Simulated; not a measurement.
Reaction (formal exchange of groups at the Sb–C bond): `C[CH2][SbH][SH]` + `CC(C)C(C)C` → `[SH][SbH2]` + `CCCC(C)C(C)C`

Isolated molecules relaxed with PBE0-D4/def2-TZVP; ΔE leaves out vibrations. CCSD(T)/CBS is the MP2 limit (def2-TZVPP, def2-QZVPP) plus CCSD(T) − MP2 in def2-TZVPP, frozen cores. Functionals use def2-TZVPP. def2 core potentials past Kr. For Sb outer-core shells are correlated without core-valence functions, which leaves a few kJ/mol of doubt a bond. Each species was taken in one conformer, which may not be the lowest.

`C[CH2][SbH][SH]`:

Cartesian coordinates in Å:
```
C 0.213 -0.406 1.689
C 0.192 -0.590 0.182
Sb 0.183 1.307 -0.864
S -0.648 0.449 -2.979
H 1.087 0.164 2.020
H 0.244 -1.370 2.205
H -0.676 0.123 2.042
H -0.686 -1.145 -0.149
H 1.075 -1.129 -0.170
H -1.387 1.692 -0.297
H 0.403 0.905 -3.678
```

`CC(C)C(C)C`:

Cartesian coordinates in Å:
```
C 1.264 -1.539 0.353
C 0.085 -0.821 -0.289
C -1.207 -1.167 0.440
C 0.336 0.692 -0.418
C -0.680 1.359 -1.335
C 0.398 1.416 0.920
H 2.200 -1.311 -0.165
H 1.384 -1.254 1.402
H 1.122 -2.622 0.327
H -0.006 -1.200 -1.317
H -2.077 -0.683 -0.009
H -1.382 -2.245 0.416
H -1.162 -0.869 1.491
H 1.320 0.794 -0.894
H -1.683 1.346 -0.899
H -0.417 2.405 -1.512
H -0.731 0.857 -2.306
H 1.134 0.975 1.596
H 0.674 2.464 0.774
H -0.572 1.404 1.425
```

`[SH][SbH2]`:

```xyz
5

S     1.412    0.400   -0.346
Sb   -0.943    0.078    0.138
H     1.238    1.679   -0.712
H    -1.047   -1.414   -0.691
H    -0.660   -0.743    1.611
```

`CCCC(C)C(C)C`:

```xyz
26

C     2.129    2.203    1.790
C     0.752    1.749    1.337
C     0.813    0.575    0.372
C    -0.539    0.131   -0.183
C    -1.431   -0.443    0.911
C    -0.369   -0.817   -1.384
C    -1.672   -1.012   -2.147
C     0.238   -2.165   -1.017
H     2.661    1.395    2.300
H     2.742    2.512    0.938
H     2.068    3.048    2.479
H     0.229    2.583    0.854
H     0.155    1.482    2.214
H     1.302   -0.270    0.872
H     1.465    0.848   -0.468
H    -1.034    1.030   -0.576
H    -0.951   -1.289    1.411
H    -1.650    0.306    1.675
H    -2.389   -0.787    0.516
H     0.332   -0.315   -2.064
H    -1.503   -1.579   -3.066
H    -2.406   -1.569   -1.556
H    -2.121   -0.054   -2.421
H     0.415   -2.761   -1.916
H    -0.432   -2.741   -0.372
H     1.194   -2.059   -0.500
```

Is it downhill or uphill in electronic energy at CCSD(T)/CBS, and by how much? (Estimate.)

The program gave: Uphill: ΔE = +26.3 kJ/mol.

What do these levels give: PBE-D4, r2SCAN-D4, ωB97X-V, PBE, r2SCAN, MP2/def2-TZVPP, SCS-MP2/def2-TZVPP, CCSD/def2-TZVPP, HF/def2-QZVPP, MP2/def2-QZVPP, SCS-MP2/def2-QZVPP, CCSD/CBS(def2)? (Best estimate.)

Computed: PBE-D4 23.5, r2SCAN-D4 22.4, ωB97X-V 17.3, PBE 24.1, r2SCAN 23.4, MP2/def2-TZVPP 28.6, SCS-MP2/def2-TZVPP 26.1, CCSD/def2-TZVPP 20.0, HF/def2-QZVPP 16.9, MP2/def2-QZVPP 31.4, SCS-MP2/def2-QZVPP 28.7, CCSD/CBS(def2) 24.7 kJ/mol.

Largest T1 diagnostic among the species: 0.013.

From PBE to PBE0 (25 % exact exchange), in def2-TZVPP and without D4, ΔE moves by −3.1 kJ/mol. In def2-TZVPP, CCSD(T) changes the Hartree–Fock value by +5.0 kJ/mol (the triples alone add +1.5 kJ/mol) and MP2 changes it by +12.1 kJ/mol.

Wall times of runs on species here (5 to 26 atoms): PBE0-D4/def2-TZVPP single point (4 runs), 1.4 to 4.4 s each on 2 to 6 threads, plus one NVIDIA H100 GPU for 2 of the runs; PBE-D4/def2-TZVPP single point (4 runs), 1.4 to 6 s each on 2 to 6 threads, plus one NVIDIA H100 GPU for 2 of the runs; MP2/def2-QZVPP single point (4 runs), 5.5 to 24 s each on 2 to 6 threads, plus one NVIDIA H100 GPU for 2 of the runs; wB97X-V/def2-TZVPP single point (4 runs), 4.4 to 18 s each on 2 to 6 threads, plus one NVIDIA H100 GPU for 2 of the runs; CCSD(T)/def2-TZVPP single point (4 runs), 14 s to 3.8 min each on 2 to 6 threads, plus one NVIDIA H100 GPU for 2 of the runs; PBE0-D4/def2-TZVP vibrational analysis, 34 s on 2 threads. They ran on AMD EPYC 7R13 or Arm Neoverse V1 (where recorded). Some hosts and some GPUs were shared with other jobs. The program was a development build.
